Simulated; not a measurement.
Two members of one family (Series InH2X), computed with an electronic-structure code in the gas phase; def2 core potentials for In, no spin–orbit coupling. The two geometries come from different levels. Binding counts from free atoms in the multiplicity of their measured ground term, without zero-point energy. The structures are stationary points that may keep the symmetry of their start.

First: InH2(NCO) (singlet, charge 0, PBE0-D4/def2-SVP geometry).

```xyz
6

In   -0.581    1.044   -0.734
H    -0.621    2.505    0.155
H    -1.085    0.552   -2.293
N     0.283   -0.483    0.320
C     0.765   -1.373    0.962
O     1.240   -2.245    1.590
```

| level | HOMO (eV) | LUMO (eV) | gap (eV) | binding per atom (eV) |
| --- | --- | --- | --- | --- |
| r2SCAN-D4/def2-TZVPD | -6.75 | -2.57 | 4.17 | 3.75 |
| B97M-V/def2-TZVP | -6.76 | -2.84 | 3.92 | 3.77 |
| PBE0-D4/def2-SVP | -7.66 | -2.07 | 5.59 | 3.75 |
| PBE0-D4/def2-TZVP | -7.78 | -2.14 | 5.63 | 3.74 |
| CAM-B3LYP-D4/def2-TZVP | -9.14 | -1.37 | 7.76 | 3.75 |

Second: InH2(NH2) (singlet, charge 0, B3LYP-D4/def2-TZVP geometry).

Cartesian coordinates in Å:
```
In 0.7722 -0.4914 -0.2987
H 2.2669 0.0820 0.3197
H 0.4221 -1.7943 -1.3599
N -0.8502 0.5414 0.3289
H -1.7975 0.3314 0.0571
H -0.8135 1.3309 0.9529
```

Problem. Estimate the same table for the second.

Solution. 
| level | HOMO (eV) | LUMO (eV) | gap (eV) | binding per atom (eV) |
| --- | --- | --- | --- | --- |
| r2SCAN-D4/def2-TZVPD | -5.89 | -1.54 | 4.36 | 2.60 |
| B97M-V/def2-TZVP | -5.91 | -1.81 | 4.11 | 2.64 |
| PBE0-D4/def2-SVP | -6.71 | -0.95 | 5.76 | 2.54 |
| PBE0-D4/def2-TZVP | -6.88 | -1.09 | 5.79 | 2.58 |
| CAM-B3LYP-D4/def2-TZVP | -8.31 | -0.33 | 7.98 | 2.65 |

Time and hardware: 18 timed runs behind this (inputs of 6 atoms) took 0.5 to 6 s of wall time each (median 2 s), on 4 threads of Arm Neoverse V1. For example: PBE0-D4/def2-SVP single point (2 runs), 0.5 to 0.8 s each; PBE0-D4/def2-TZVP single point (6 runs), 0.85 to 5.5 s each; B97M-V/def2-TZVP single point (2 runs), 2.2 to 4.2 s each; B3LYP-D4/def2-TZVP relaxation, 6 s. This isn't a like-for-like benchmark. The hosts were shared, so the times are rough. The program was a development build.
